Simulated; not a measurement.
Mt I, 109 electrons, occupied as [Hg] 5f14 6p4 6d7 7s2 7p2 (a chosen configuration; the ground configuration is not known). Method: scalar-relativistic Kohn-Sham, Wu-Cohen GGA, spin-polarised, spherical densities, point nucleus; open shells are filled with parallel spins first (spin-orbit coupling, left out, can overturn this in heavy ions); computed with a radial shooting solver on a logarithmic mesh with Libxc functionals. Some entries of the table are withheld. Estimate them.

orbital,occ.,eigenvalue (hartree),<r> (bohr)
1s up,1,-6601.628,0.01026
1s down,1,-6601.621,0.01026
2s up,1,-1326.514,0.04311
2s down,1,-1326.507,0.04311
2p up,3,-1009.233,0.04307
2p down,3,-1009.224,0.04307
3s up,1,-352.7553,0.1124
3s down,1,-352.7500,0.1124
3p up,3,-267.9308,0.1216
3p down,3,-267.9255,0.1216
3d up,5,-214.7564,0.1120
3d down,5,-214.7500,0.1120
4s up,1,-99.32896,0.2401
4s down,1,-99.31993,0.2401
4p up,3,-71.92343,0.2683
4p down,3,-71.91462,0.2683
4d up,5,-51.67607,0.2771
4d down,5,-51.66637,0.2771
4f up,7,-32.44046,0.2640
4f down,7,-32.43124,0.2640
5s up,1,-25.25350,0.4769
5s down,1,-25.23401,0.4769
5p up,3,-16.23337,0.5509
5p down,3,-16.21523,0.5508
5d up,5,-8.97052,0.6251
5d down,5,-8.94842,0.6242
6s up,1,-4.63079,0.9903
6s down,1,-4.54538,0.9856
5f up,7,(1),0.7720
6p up,3,-2.29086,1.236
5f down,7,(2),0.7664
6p down,1,-2.17551,1.233
6d up,5,-0.52965,(3)
7s up,1,-0.50305,2.418
7s down,1,-0.42205,2.452
6d down,2,-0.41899,(4)
7p up,2,-0.13529,3.699
7p down,0,-0.07350,3.923

Answer. 
(1) 5f up eigenvalue (hartree): -2.30935
(2) 5f down eigenvalue (hartree): -2.26632
(3) 6d up <r> (bohr): 1.756
(4) 6d down <r> (bohr): 1.788

Time and hardware: the calculation behind this took 0.43 s on one thread (processor not recorded).
